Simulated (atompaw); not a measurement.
# Cutoff test, vanadium (V), PAW (atompaw)

V (Z = 23), PAW, made with atompaw 4.2.0.5 (LDA (PW92), scalar-relativistic). Core [Ne], reference 3s2 3p6 3d3 4s1.5 4p0 (charge +0.5). Waves: 3s (bound): rc 1.50 bohr; 4s (bound): rc 1.70 bohr; 3p (bound): rc 1.70 bohr; 4p (bound, empty): rc 1.70 bohr; 3d (bound): rc 1.10 bohr; 3d channel at 0.25 Ry: rc 1.70 bohr. Local part: bessel scheme, radius 1.55 bohr. Core correction: smooth core density matched at 1.00 bohr. Augmentation charge: besselshape compensation charge, radius 1.70 bohr; PAW radius 1.70 bohr; waves and projectors: modrrkj vanderbiltortho.

The pseudo-atom Hamiltonian at the reference potential is diagonalised in spherical Bessel functions j_l(qr) that vanish at 20 bohr, with q² up to the cutoff. All-electron valence levels (Ry): 3s -5.4014, 4s -0.5807, 3p -3.5000, 4p -0.3049, 3d -0.6602.

Problem. How do the lowest levels (Ry) of each channel move with the cutoff, and are there ghosts?

Solution.

| cutoff (Ry) | s #1 | s #2 | p #1 | p #2 | p #3 | d #1 | d #2 | f #1 | f #2 | Σ f·Δε (mRy) |
| --- | --- | --- | --- | --- | --- | --- | --- | --- | --- | --- |
| 8 | -5.0725 | -0.5421 | -2.6832 | -0.2377 | -0.0330 | -0.3096 | -0.0318 | 0.0301 | 0.1342 | 6668.3 |
| 12 | -5.3404 | -0.5739 | -3.2629 | -0.2783 | -0.0413 | -0.5036 | -0.0438 | 0.0301 | 0.1342 | 2024.4 |
| 18 | -5.3986 | -0.5805 | -3.4788 | -0.3004 | -0.0456 | -0.6104 | -0.0480 | 0.0301 | 0.1342 | 282.3 |
| 25 | -5.4002 | -0.5806 | -3.4985 | -0.3046 | -0.0464 | -0.6317 | -0.0486 | 0.0301 | 0.1342 | 96.8 |
| 35 | -5.4010 | -0.5807 | -3.4992 | -0.3048 | -0.0465 | -0.6368 | -0.0486 | 0.0301 | 0.1342 | 75.5 |
| 50 | -5.4013 | -0.5807 | -3.4999 | -0.3049 | -0.0465 | -0.6442 | -0.0490 | 0.0301 | 0.1342 | 48.8 |
| 60 | -5.4013 | -0.5807 | -3.4999 | -0.3049 | -0.0465 | -0.6545 | -0.0491 | 0.0301 | 0.1342 | 17.5 |
| 80 | -5.4014 | -0.5807 | -3.5000 | -0.3049 | -0.0465 | -0.6589 | -0.0492 | 0.0301 | 0.1342 | 4.0 |
| 100 | -5.4014 | -0.5807 | -3.5000 | -0.3049 | -0.0465 | -0.6593 | -0.0492 | 0.0301 | 0.1342 | 2.7 |
| 120 | -5.4014 | -0.5807 | -3.5000 | -0.3049 | -0.0465 | -0.6599 | -0.0492 | 0.0301 | 0.1342 | 0.7 |
| 160 | -5.4014 | -0.5807 | -3.5000 | -0.3049 | -0.0465 | -0.6601 | -0.0492 | 0.0301 | 0.1342 | 0.3 |
| 400 | -5.4014 | -0.5807 | -3.5000 | -0.3049 | -0.0465 | -0.6602 | -0.0492 | 0.0301 | 0.1342 | 0.0 |

Result: no extra level below or beside the all-electron valence levels (s, p, d, f tested); 10 mRy is reached at 70 Ry and 1 mRy at 120 Ry.

The atompaw run behind this took 2 s of wall time on one thread (processor not recorded).
